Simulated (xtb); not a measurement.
xtb input (GFN-FF):

```bash
xtb mol.xyz --gfnff --opt tight --chrg 1 --uhf 0
```
mol.xyz:
```
2

Mg    -0.00000000    -0.00000000    -0.73115577
F      0.00000000     0.00000000     0.97487436
```

Output:

```
           -------------------------------------------------
          |                Calculation Setup                |
           -------------------------------------------------

          ==================== Thresholds ====================
          CN  :   150.00000
          rep :   500.00000
          disp:  2500.00000
          HB1 :   250.00000
          HB2 :   450.00000

          Pauling EN used:
          Z : 9  EN :  3.98
          Z :12  EN :  1.31
          electric field strengths (au): 0.000

           -------------------------------------------------
          |           Force Field Initialization            |
           -------------------------------------------------

          distances ...
          ----------------------------------------
          generating topology and atomic info file ...
          pair mat ...
          computing topology distances matrix with Floyd-Warshall algo ...
          making topology EEQ charges ...
          #fragments for EEQ constrain: 1
          ----------------------------------------
          generating topology and atomic info file ...
          pair mat ...
          computing topology distances matrix with Floyd-Warshall algo ...
          making topology EEQ charges ...
          #fragments for EEQ constrain: 1
          rings ...
          # BATM   0
          # H in HB   0

  atom   neighbors  erfCN metchar sp-hybrid imet pi  qest     coordinates
    1  Mg      1    0.98   0.00         0    1    0   0.382   -0.000000   -0.000000   -1.381684
    2  F       1    0.98   0.00         0    0    0   0.618    0.000000    0.000000    1.842246

          #atoms :   2
          #bonds :   1
          #angl  :   0
          #tors  :   0
          #nmol  :   1
          #optfrag :   1
           -------------------------------------------------
          |                   G F N - F F                   |
          |          A general generic force-field          |
          |                  Version 1.0.3                  |
           -------------------------------------------------
          Number of HB bonds (bound hydrogen)     0
          Number of HB bonds (unbound hydrogen)   0
          Number of XB bonds                      0

 E+G (total)                   0 d,  0 h,  0 min,  0.000 sec
 distance/D3 list               ...        0 min,  0.000 sec (  1.721%)
 non bonded repulsion           ...        0 min,  0.000 sec (  8.797%)
 dCN                            ...        0 min,  0.000 sec (  2.013%)
[...]

........................................................................
.............................. CYCLE    6 ..............................
........................................................................
     iter. time                 ...        0 min,  0.000 sec
 * total energy  :     1.5092859 Eh     change       -0.1206852E-05 Eh
   gradient norm :     0.0000032 Eh/α   predicted    -0.8000303E-06 ( -33.71%)
   displ. norm   :     0.0000182 α      lambda        0.3029617E-08
   maximum displ.:     0.0000182 α      in ANC's #1, #1, #1, ...

........................................................................
.............................. CYCLE    7 ..............................
........................................................................
     iter. time                 ...        0 min,  0.000 sec
 * total energy  :     1.5092859 Eh     change       -0.2939626E-10 Eh
   gradient norm :     0.0000000 Eh/α   predicted    -0.1964184E-10 ( -33.18%)
   displ. norm   :     0.0000000 α      lambda       -0.1638253E-08
   maximum displ.:     0.0000000 α      in ANC's #1, #1, #1, ...

   *** GEOMETRY OPTIMIZATION CONVERGED AFTER 7 ITERATIONS ***

------------------------------------------------------------------------
 total energy gain   :        -0.0110268 Eh       -6.9194 kcal/mol
 total RMSD          :         0.2333503 a0        0.1235 Å
 total power (kW/mol):        -4.1358441 (step)********** (real)
------------------------------------------------------------------------

 ANCopt (total)                0 d,  0 h,  0 min,  0.000 sec
 optimizer setup                ...        0 min,  0.000 sec ( 10.656%)
 model hessian                  ...        0 min,  0.000 sec (  2.209%)
 ANC generation                 ...        0 min,  0.000 sec ( 12.341%)
 coordinate transformation      ...        0 min,  0.000 sec (  3.262%)
 single point calculation       ...        0 min,  0.000 sec ( 14.655%)
 optimization log               ...        0 min,  0.000 sec ( 13.191%)
 hessian update                 ...        0 min,  0.000 sec (  1.443%)
 rational function              ...        0 min,  0.000 sec ( 14.676%)

================
 final structure:
================
2
 xtb: 6.7.1
Mg          -0.00000000000000       -0.00000000000000       -0.85463942078983
F            0.00000000000000       -0.00000000000000        1.09835801078983
Note: The following floating-point exceptions are signalling: IEEE_DIVIDE_BY_ZERO IEEE_UNDERFLOW_FLAG IEEE_DENORMAL
normal termination of xtb

 Bond Distances (Angstroems)
 ---------------------------
Mg1-F2=1.9530        F2-Mg1=1.9530
 Mg F  Rav=1.9530 sigma=0.0000  Rmin=1.9530  Rmax=1.9530     1

 selected bond angles (degree)
 --------------------

 selected dihedral angles (degree)
 ---------------------------------

           -------------------------------------------------
          |                Final Singlepoint                |
           -------------------------------------------------
         :::::::::::::::::::::::::::::::::::::::::::::::::::::
         ::                     SUMMARY                     ::
         :::::::::::::::::::::::::::::::::::::::::::::::::::::
         :: total energy               1.509285948747 Eh    ::
         :: gradient norm              0.000000007212 Eh/a0 ::
         ::.................................................::
         :: bond energy               -0.049879550912 Eh    ::
         :: angle energy               0.000000000000 Eh    ::
         :: torsion energy             0.000000000000 Eh    ::
         :: repulsion energy           0.000578230694 Eh    ::
         :: electrostat energy         1.558781152071 Eh    ::
         :: dispersion energy         -0.000193883106 Eh    ::
         :: HB energy                  0.000000000000 Eh    ::
         :: XB energy                  0.000000000000 Eh    ::
         :: bonded atm energy          0.000000000000 Eh    ::
         :: external energy            0.000000000000 Eh    ::
         :: add. restraining           0.000000000000 Eh    ::
         :: total charge               1.000000000000 e     ::
         :::::::::::::::::::::::::::::::::::::::::::::::::::::

           -------------------------------------------------
          |                Property Printout                |
           -------------------------------------------------

molecular dipole:
                 x           y           z       tot (Debye)
 q only:       -0.000      -0.000       0.716       1.821
           -------------------------------------------------
          |                Geometry Summary                 |
           -------------------------------------------------

      molecular mass/u    :       43.3034548
   center of mass at/Å    :       -0.0000000      -0.0000000       0.0021937
  moments of inertia/u·Å² :        0.0000000E+00   0.4067191E+02   0.4067191E+02
rotational constants/cm⁻¹ :             Infinity   0.4144785E+00   0.4144785E+00

optimized geometry written to: xtbopt.xyz

           -------------------------------------------------
          | TOTAL ENERGY                1.509285948747 Eh   |
          | GRADIENT NORM               0.000000007212 Eh/α |
           -------------------------------------------------
########################################################################
[WARNING] Runtime exception occurred
-1- gfnff_setup: Could not read topology file.
########################################################################

------------------------------------------------------------------------
------------------------------------------------------------------------
 total:
 SCF:
 ANC optimizer:
```
